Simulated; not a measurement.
Values are calculated unless marked as measured or tabulated.
Species: No5+. Configuration: [Rn] 5f11. Level of theory: non-relativistic Kohn-Sham, PBE, spin-unpolarised, spherical densities, point nucleus; relativity is left out, which matters for an element this heavy (a radial shooting solver on a logarithmic mesh with Libxc functionals).

Radial electron density D(r) = 4 pi r^2 rho(r):

r (bohr),D(r) (e/bohr)
0.0007637,4.821
0.000882,6.276
0.001019,8.141
0.001176,10.51
0.001359,13.51
0.001582,17.50
0.001827,22.20
0.002109,27.96
0.002436,34.89
0.002813,43.10
0.003249,52.61
0.003783,64.00
0.004368,75.82
0.005045,88.24
0.005827,100.6
0.006729,112.2
0.007834,122.4
0.009047,129.3
0.01045,132.7
0.01207,132.7
0.01394,129.9
0.01622,126.0
0.01874,124.2
0.02164,127.1
0.02499,136.4
0.02886,151.8
0.0336,171.1
0.0388,186.5
0.04481,193.4
0.05175,189.8
0.05976,179.1
0.06902,169.8
0.08035,170.2
0.0928,180.9
0.1072,191.6
0.1238,189.5
0.1429,170.4
0.1664,145.1
0.1922,134.4
0.2219,141.1
0.2563,149.1
0.296,138.4
0.3446,104.7
0.398,71.04
0.4596,54.20
0.5308,54.03
0.613,56.61
0.7137,50.94
0.8242,39.02
0.9519,27.43
1.099,19.66
1.27,14.82
1.466,10.88
1.707,6.873
1.971,3.682
2.277,1.587
2.629,0.5371
3.036,0.1379
3.535,0.02314
4.082,0.002916
4.715,0.0002414

D(r) has 5 maxima, at r = 0.0111, 0.0459, 0.113, 0.258, 0.608 bohr, and minima at 0.0187, 0.0742, 0.194, 0.490 bohr, inside which lie 1.90, 11.40, 31.41, 62.01 electrons.

The calculation behind this took 0.13 s of wall time on one thread (processor not recorded).
